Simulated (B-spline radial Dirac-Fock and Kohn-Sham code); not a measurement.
# Form factor and incoherent scattering function of Er⁶⁶⁺

System: erbium as Er⁶⁶⁺, configuration 1s2.

Input file task.json (cfg lists n, l and occupation; rrms is the nuclear radius in fm):

```json
{"items": [{
  "Z": 68,
  "q": 66,
  "cfg": [[1, 0, 2]],
  "A": 166,
  "rrms": 5.2516,
  "do": ["scatter"],
  "s": [0.0, 0.04, 0.05, 0.06, 0.08, 0.1, 0.12, 0.15, 0.19, 0.23, 0.29, 0.36, 0.45, 0.56, 0.7, 0.88, 1.09, 1.36, 1.7, 2.11, 2.63, 3.28, 4.09],
  "pz": [0, 0.1, 0.14, 0.21, 0.3, 0.43, 0.62, 0.89, 1.3, 1.8, 2.6, 3.8, 5.5, 7.9, 11.0, 16.0, 23.0, 34.0, 48.0, 70.0, 100.0],
  "hv_scatter": [1000, 2000, 5000, 10000, 20000, 30000, 100000, 200000]
}]}
```

Launch: `python xray_run.py task.json out`

Calculated with an atomic code on a B-spline grid, using configuration-average Dirac-Fock orbitals. f₀ is the Fourier transform of the spherical electron density, S the Waller-Hartree incoherent function, and s = sin θ/λ.

| s (Å⁻¹) | f₀ | S |
| --- | --- | --- |
| 0 | 2.000 | 0.000 |
| 0.04 | 2.000 | 0.000 |
| 0.05 | 2.000 | 0.000 |
| 0.06 | 2.000 | 0.000 |
| 0.08 | 2.000 | 0.000 |
| 0.1 | 2.000 | 0.000 |
| 0.12 | 2.000 | 0.000 |
| 0.15 | 2.000 | 0.000 |
| 0.19 | 2.000 | 0.001 |
| 0.23 | 2.000 | 0.001 |
| 0.29 | 1.999 | 0.001 |
| 0.36 | 1.999 | 0.002 |
| 0.45 | 1.998 | 0.003 |
| 0.56 | 1.997 | 0.005 |
| 0.7 | 1.996 | 0.008 |
| 0.88 | 1.994 | 0.013 |
| 1.09 | 1.990 | 0.020 |
| 1.36 | 1.985 | 0.030 |
| 1.7 | 1.976 | 0.047 |
| 2.11 | 1.964 | 0.072 |
| 2.63 | 1.944 | 0.110 |
| 3.28 | 1.914 | 0.168 |
| 4.09 | 1.869 | 0.253 |

f₀ starts at the number of electrons, 2. The sum of ⟨r²⟩ over the electrons is 0.001121 bohr².
